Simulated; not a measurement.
Cm+, 95 electrons, occupied as [Rn] 5f7 7s2. Calculated with a radial shooting solver on a logarithmic mesh with Libxc functionals: Dirac Kohn-Sham, PBE, spin-unpolarised, spherical densities, finite nucleus; open shells fill j = l - 1/2 first; Fermi nuclear charge, rms radius 5.8153 fm.

Spin-orbit splittings of the eigenvalues, e(l+1/2) - e(l-1/2), with zeta = 2 splitting/(2l+1) and mean radii in bohr:

\begin{tabular}{lrrrrr}
shell & occ. & splitting (eV) & zeta (eV) & <r> j=l-1/2 & <r> j=l+1/2 \\ \hline
2p & 6 & 4739 & 3159 & 0.04254 & 0.05333 \\
3p & 6 & 1104 & 736.1 & 0.1292 & 0.1486 \\
3d & 10 & 218.5 & 87.39 & 0.1278 & 0.1334 \\
4p & 6 & 294.0 & 196.0 & 0.2961 & 0.3337 \\
4d & 10 & 53.28 & 21.31 & 0.3287 & 0.3397 \\
4f & 14 & 14.39 & 4.110 & 0.3250 & 0.3303 \\
5p & 6 & 73.14 & 48.76 & 0.6354 & 0.7151 \\
5d & 10 & 10.92 & 4.367 & 0.7901 & 0.8178 \\
5f & 7 & 1.392 & 0.3977 & 1.209 & 1.247 \\
6p & 6 & 11.92 & 7.947 & 1.499 & 1.746 \\
\end{tabular}

The calculation behind this took 0.23 s of wall time on one thread (processor not recorded).
